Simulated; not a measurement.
Complexes of Mn with 4 d electrons: PBE-D4/def2-SVP single points on relaxed structures, gas phase. HOMO and LUMO are taken over both spins. Binding counts from free atoms in the multiplicity of their measured ground term, without zero-point energy. Singlets are spin-restricted. Names give formal oxidation states. The structures are stationary points that may keep the symmetry of their start. Remarks come from the PBE and PBE0 runs and from stability tests at other levels; not every state was tested. HOMO above LUMO (over both spins in singlets and doublets, within one spin in higher multiplets; at PBE or PBE0), or a gap under 0.15 eV within one spin, warns that the state may not be the lowest or that an electron is smeared out.

```
                                      species  atoms    state            geometry  HOMO (eV)  LUMO (eV)  gap (eV)  binding per atom (eV)  lowest of the spins relaxed  point group (within 0.1 Å)                                                                                                                       remarks
                     Mn(S2COMe)3 (C6H9MnO3S6)     25  quintet  r2SCAN-D4/def2-SVP      -4.05      -3.69      0.36                   4.30                            –                           –  triplet lower at PBE, spin-contaminated (⟨S²⟩ up to 6.20), HOMO above LUMO (singlet), restricted singlet, untested (singlet)
       MnCl tetracyanoporphyrin (C24H8ClMnN8)     42  quintet  r2SCAN-D4/def2-SVP      -5.46      -4.72      0.74                   6.08  quintet, of triplet/quintet                         C4v                                                                                 spin-contaminated (⟨S²⟩ up to 2.34) (triplet)
MnCl tetrapyrazinoporphyrazine (C24H8ClMnN16)     50  quintet     PBE-D4/def2-SVP      -5.25      -4.56      0.69                   5.99  quintet, of triplet/quintet                         C4v                                                                                 spin-contaminated (⟨S²⟩ up to 2.31) (triplet)
```

The gap (eV) runs from 0.36 (Mn(S2COMe)3) to 0.74 (MnCl tetracyanoporphyrin).

Timing: 11 of the runs behind this (inputs of 25 to 50 atoms) took 4.5 to 81 s of wall time each (median 14 s), on one NVIDIA H100 GPU, with 2 threads of AMD EPYC 7R13. For example: PBE-D4/def2-SVP single point (5 runs, 25 to 50 atoms), 4.6 to 16 s each; PBE-D4/def2-SVP relaxation (50 atoms), 45 s; r2SCAN-D4/def2-SVP relaxation (2 runs, 25 to 42 atoms), 37 to 81 s each. Launch command: `dft run in.yaml --threads 2 --pin off --events-out ev --progress --plain --max-ram 22528MiB --backend cuda --devices 0, --max-vram 18GiB`. The times give a sense of scale, and aren't a controlled comparison. The hosts and some GPUs were shared, so the times are rough. The program was a development build.
